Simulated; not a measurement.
The numbers below are computed, except where a source is named.
Ionisation of Np, [Rn] 5f4 6d1 7s2, to Np+, [Rn] 5f4 6d1 7s1, under several functionals. Scalar-relativistic Kohn-Sham, spin-polarised, spherical densities, finite nucleus; open shells are filled with parallel spins first (spin-orbit coupling, left out, can overturn this in heavy ions); a radial shooting solver on a logarithmic mesh with Libxc functionals.

functional                                      E(Np) (hartree)  Exc (hartree)  IE (eV)  -e(HOMO) (eV)  <r> HOMO (bohr)  IE error (eV)
OLYP                                                -28757.6642      -490.6155    5.920          2.431            3.114         -0.345
LDA (Slater exchange, Perdew-Wang correlation)      -28734.1906      -466.9464    6.426          2.776            3.131         +0.160
exchange-only B88                                   -28744.6002      -477.1512    5.248          2.052            3.212         -1.018
SOGGA                                               -28740.7075      -473.3883    5.959          2.616            3.132         -0.307
HCTH/407                                            -28763.2149      -496.3807    6.647          2.816            3.101         +0.381
AM05                                                -28734.8757      -467.6476    6.050          2.640            3.123         -0.215
B86b exchange with PBE correlation                  -28750.1636      -482.7864    6.120          2.666            3.142         -0.145

NIST Atomic Spectra Database: 6.266 eV (measured). Closest: B86b exchange with PBE correlation. The Delta-SCF values span 1.40 eV, the total energies 29.02 hartree. The highest occupied level is 6d. Open shells are spherical and high-spin; term and fine-structure splittings are not resolved. Spin-orbit splitting is averaged out at the scalar-relativistic level.

Timing: 14 timed runs behind this needed 0.44 to 0.59 s of wall time each (median 0.47 s), on one thread (processor not recorded).
